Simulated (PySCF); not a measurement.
Ga2(mu-NH2)2(Me)4 (C₄H₁₆Ga₂N₂), SMILES [CH3][Ga]([CH3])[NH2].[CH3][Ga]([CH3])[NH2] (of the two monomers; the molecule is their bridged dimer), neutral, multiplicity 1.

Coordinates come from a PBE0-D3(BJ)/def2-SVP optimisation. The isomer is the one that the SMILES or the coordinates give; other isomers of the formula were not compared. Other conformers were not sampled.

Computed with C-PCM-B3LYP/def2-SVP (PySCF).

The values are the electrostatic part of the solvation free energy, E(continuum) − E(gas) at the gas-phase geometry, in a cavity of scaled van der Waals radii (PySCF's table); cavitation and dispersion terms are not included. A continuum can't describe solvent molecules that bind to the metal. In vacuum the orbital gap is 7.42 eV. The dipole moment in vacuum is 0.01 D.

```csv
solvent,ε,ΔG(elec) (kcal/mol),dipole (D),gap (eV)
water,78.36,-3.9,0.02,7.46
tetrahydrofuran,7.43,-3.4,0.02,7.46
chloroform,4.71,-3.0,0.01,7.46
```
